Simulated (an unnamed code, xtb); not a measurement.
One start, two levels: C5H10Si (intended: SMILES C#C[Si](C)(C)C), positions of Si2 and C3 exchanged.

```xyz
16

C      0.7225    -1.7232    -0.1411
Si    -1.8697    -0.1235    -0.0196
C     -0.0067    -0.0121     0.0162
C      0.5404     0.7519     1.6291
C      0.5642     1.0181    -1.3654
C      0.9432     1.7018    -2.2823
H      0.3733    -2.3523     0.7033
H      1.8296    -1.6568    -0.1198
H      0.3972    -2.1772    -1.0996
H     -2.2180    -0.7532     0.8248
H     -2.1946    -0.5777    -0.9781
H     -2.3029     0.8933     0.0741
H      0.1069     1.7686     1.7226
H      0.1913     0.1220     2.4730
H      1.6475     0.8179     1.6504
H      1.2760     2.3023    -3.0876
```
Charge 0, spin multiplicity 1.

With GFN2-xTB in xtb the first stationary point (minimum) lies 322.0 kcal/mol below the start; the exchanged atoms stay in their new places, giving an isomer (relative to the intended structure: lost C1–Si2, Si2–C4, Si2–C5, C3–H10 …; formed C1–C3, Si2–H10, Si2–H11, Si2–H12 …), SMILES C#CC(C)(C)[SiH3]; point group Cs.

Question: What does PBE0/def2-TZVP, restricted (unnamed code) give from the same start?

Answer: The same connectivity: the first stationary point (minimum) lies 236.6 kcal/mol below the start; the exchanged atoms stay in their new places (relative to the intended structure: lost C1–Si2, Si2–C4, Si2–C5, C3–H10 …; formed C1–C3, Si2–H10, Si2–H11, Si2–H12 …), SMILES C#CC(C)(C)[SiH3]; point group Cs.
Distances (Å): C1–C3 1.535, C1–H7 1.093, C1–H8 1.094, C1–H9 1.091, Si2–C3 1.907, Si2–H10 1.490, Si2–H11 1.485, Si2–H12 1.485, C3–C4 1.535, C3–C5 1.453, C4–H13 1.091, C4–H14 1.093, C4–H15 1.094, C5–C6 1.203 (the first ones only); angles (°): C3–C1–H7 110.5, C3–C1–H8 110.2, C3–C1–H9 111.6, H7–C1–H8 108.1, H7–C1–H9 108.5, H8–C1–H9 107.9, C3–Si2–H10 108.6, C3–Si2–H11 110.1, C3–Si2–H12 110.1, H10–Si2–H11 109.1, H10–Si2–H12 109.1, H11–Si2–H12 109.9, C1–C3–Si2 109.4, C1–C3–C4 110.4 (the first ones only). PBE0: Another start of this set ends 37.3 kcal/mol lower at this level (the intended structure, SMILES C#C[Si](C)(C)C; C3v). Bonds are judged by distance (1.2 times the sum of covalent radii, 1.32 for bridging hydrogen, 1.5 where pieces are held stiffly; atoms across a flat four-ring of two O, N, S or halogen bridges, and doubly bridged s-block atoms, are not joined).
